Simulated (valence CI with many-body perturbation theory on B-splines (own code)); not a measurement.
# Ra55+: what the settings do

Computed by configuration interaction combined with many-body perturbation theory (CI+MBPT): five valence electrons over a frozen Dirac-Fock core [Ar] 3d10, radial functions for each j: 6 s, 6 p, 5 d, 3 f, 1 g, with the one-electron correlation potential Σ1, the two-electron term Σ2, the three-electron term Σ3, Breit, model QED; selected CI, second order for the rest, scaled by the run's own slope (own B-spline code, finite nucleus).

No measured spectrum was set against this ion. As an estimate, large intervals hold to a few tenths of a per cent, small ones and those within an open d or f shell to about a per cent. Among the levels kept, up to 390 cm⁻¹ of a level comes from second order outside the variational space, and about a tenth of that is noise between levels of different J, which matters for small intervals.

The reference run has the lowest level (4s^2 4p1/2^2 4p3/2) J=3/2 and an ionisation energy of 3369.50 eV. Its largest variational space holds 9999 state functions.

Levels are named by their leading jj configuration (3d3/2^4 stands for four electrons in 3d with j = 3/2), which in mixed levels can hold well under half, so a name can repeat and another be missing. Letters in brackets count levels of one name in rising energy.

Changed runs:
A. selection threshold (hartree) 2e-08 → 1e-05
B. selection threshold (hartree) 2e-08 → 1e-06
C. scale of Σ2 1 → 0.8
D. closed core [Ar] 3d10 → [Ar] 3d10 4s1 (bad on purpose)

Excitation energies of the reference run in cm⁻¹, and shifts in cm⁻¹:

| Level | Reference | A | B | C |
| --- | --- | --- | --- | --- |
| (4s^2 4p1/2^2 4d3/2) J=3/2 | 1654170 | +0.2 | -0.4 | +418 |
| (4s^2 4p1/2 4p3/2^2) J=3/2 | 1892720 | +0.5 | -1.2 | -641 |
| (4s^2 4p1/2 4p3/2^2) J=5/2 | 1948280 | -2.8 | -1.1 | -504 |
| (4s^2 4p1/2 4p3/2^2) J=1/2 | 2019870 | -0.3 | -0.1 | -322 |
| (4s^2 4p1/2^2 4d5/2) J=5/2 | 2134350 | -2.8 | -0.1 | +1107 |
| (4s 4p1/2^2 4p3/2^2) J=5/2 | 2997660 | -1.1 | -0.6 | -423 |
| (4s 4p1/2^2 4p3/2^2) J=1/2 | 3155400 | -2.9 | -1.4 | +177 |
| (4s 4p1/2^2 4p3/2^2) J=3/2 | 3171310 | -6.0 | -0.8 | +625 |
| (4s^2 4p1/2 4p3/2 4d3/2) J=5/2 [a] | 3536290 | -1.0 | -0.3 | -269 |
| (4s^2 4p1/2 4p3/2 4d3/2) J=3/2 [a] | 3544260 | -2.0 | -0.4 | -116 |
| (4s^2 4p1/2 4p3/2 4d3/2) J=1/2 [a] | 3544950 | -0.9 | -0.9 | -193 |
| (4s^2 4p1/2 4p3/2 4d3/2) J=7/2 | 3594380 | -2.8 | -1.9 | -174 |
| Ionisation energy (eV) | 3369.50 | +0.00099 | +7e-05 | -0.08 |

Run D: It gave no result: the perturbation theory needs a core of closed shells. The program said: "the core must hold closed shells only".

Time and hardware: 4 of the runs behind this took 23 to 28 s of wall time each, on one thread of Intel Xeon 6975P-C (Granite Rapids). The hosts were shared, so the times are rough.
